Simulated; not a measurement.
Reaction (isomerisation): `CO[SiH2][SiH2]F` → `O[SiH](F)C[SiH3]`

Gas-phase electronic energies from the program, PBE0-D4/def2-TZVP geometries. CBS: MP2 limit from def2 TZ/QZ plus the TZ coupled-cluster correction, frozen cores. DFT in def2-TZVPP. B3LYP here is the variant with VWN-RPA as its local correlation; programs differ in this. Each species was taken in one conformer, which may not be the lowest.

```csv
level,ΔE (kJ/mol),difference from CCSD(T)/CBS
PBE-D4,-136.9,18.3
r2SCAN-D4,-151.2,4.0
B3LYP-D4,-139.9,15.3
PBE,-135.6,19.6
PBE0,-143.6,11.6
B3LYP,-137.9,17.3
MP2/def2-TZVPP,-165.8,-10.6
MP2/def2-QZVPP,-166.7,-11.5
HF/CBS(def2),-141.1,14.1
MP2/CBS(def2),-167.5,-12.3
CCSD(T)/CBS,-155.2,0
```

Largest T1 diagnostic among the species: 0.012.

In def2-TZVPP, CCSD(T) changes the Hartree–Fock value by −12.4 kJ/mol (the triples alone add −0.9 kJ/mol) and MP2 changes it by −24.6 kJ/mol. From PBE to PBE0 (25 % exact exchange), in def2-TZVPP and without D4, ΔE moves by −7.9 kJ/mol.

CCSD(T)/CBS has its own doubt, a few kJ/mol and more with outer-core shells, so smaller differences from it don't rank the levels.

Wall-clock times of runs on species here (12 atoms): PBE-D4/def2-TZVPP single point (2 runs), 1.8 to 4.1 s each; CCSD(T)/def2-TZVPP single point (2 runs), 76 s to 4.8 min each. They ran on 4 threads of Arm Neoverse V1 or Intel Xeon 6975P-C. The hosts were shared, and the program was a development build.
